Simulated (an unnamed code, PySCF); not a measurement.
C3H6O, charge +1, doublet, at a GFN2-xTB geometry (a state made from the parent by changing its charge; the spin is typed, not shown lowest). Base run: PySCF with CASSCF(5,7)/6-31G.

Input for PySCF:
```python
from pyscf import gto, scf, mcscf
import numpy

mol = gto.Mole()
mol.atom = '''
    C    -1.187981   -0.164407   -0.706428
    C    -0.012116    0.000682    0.242360
    C     1.252559    0.160771   -0.585336
    O    -0.070671    0.003979    1.413657
    H    -1.279607   -1.237221   -0.903000
    H    -1.055255    0.361213   -1.649191
    H    -2.076996    0.193541   -0.179144
    H     2.084453   -0.193961    0.029985
    H     1.214372   -0.370172   -1.533670
    H     1.363634    1.232489   -0.777811
'''
mol.basis = '6-31g'
mol.charge = 1
mol.spin = 1
mol.verbose = 3
mol.build()

mf = scf.ROHF(mol)
mf.kernel()
mc = mcscf.CASSCF(mf, 7, 5)
mc.fix_spin_(ss=0.75)
mc.kernel()
occ = numpy.linalg.eigvalsh(mc.fcisolver.make_rdm1(mc.ci, mc.ncas, mc.nelecas))[::-1]
ss = mc.fcisolver.spin_square(mc.ci, mc.ncas, mc.nelecas)[0]
print('natural occupations', occ.round(4), ' <S^2>', round(ss, 4))
```

Programs used: unnamed code, PySCF; a row that names a program was run with it.

Variants of this job, named by their change:

| change | ΔE vs base (kcal/mol) | natural occupations | <S^2> of the state |
|---|---|---|---|
| base | 0.000 | 1.98 1.98 1.00 0.02 0.02 0.00 0.00 | 0.75 |
| orbitals = fixed (CASCI); correction = SC-NEVPT2 | -199.0 | 2.00 2.00 1.00 0.00 0.00 0.00 0.00 | 0.75 |
| active space = 5 electrons, 6 orbitals | 3.46 | 1.98 1.98 1.00 0.02 0.02 0.00 | 0.75 |
| solver = newton | 4.53 | 1.98 1.98 1.00 0.02 0.02 0.00 0.00 | 0.75 |
| orbitals = fixed (CASCI) | 27.26 | 2.00 2.00 1.00 0.00 0.00 0.00 0.00 | 0.75 |
| active space = 5 electrons, 5 orbitals | 7.02 | 1.98 1.98 1.00 0.02 0.02 | 0.75 |
| active space = 3 electrons, 3 orbitals | 13.48 | 1.96 1.00 0.04 | 0.75 |
| state_average = 2 states | 7.20 | - | - |
| correction = SC-NEVPT2 | -197.5 | 1.98 1.98 1.00 0.02 0.02 0.00 0.00 | 0.75 |
| conv_tol = 1e-5 | 0.000 | 1.98 1.98 1.00 0.02 0.02 0.00 0.00 | 0.75 |
| code = unnamed; correction = SC-NEVPT2, all electrons | -207.4 | - | - |

Active orbitals are taken around the Fermi level unless the row says otherwise; CASSCF can end in different local minima, and two programs can end on different orbitals. State-averaged rows give the lowest state.

Open shells are given as the SCF converged; they aren't shown to be the lowest states, and a large step between rows can be another state.

The unnamed code warned in this series: other orbitals give a lower active-space energy.
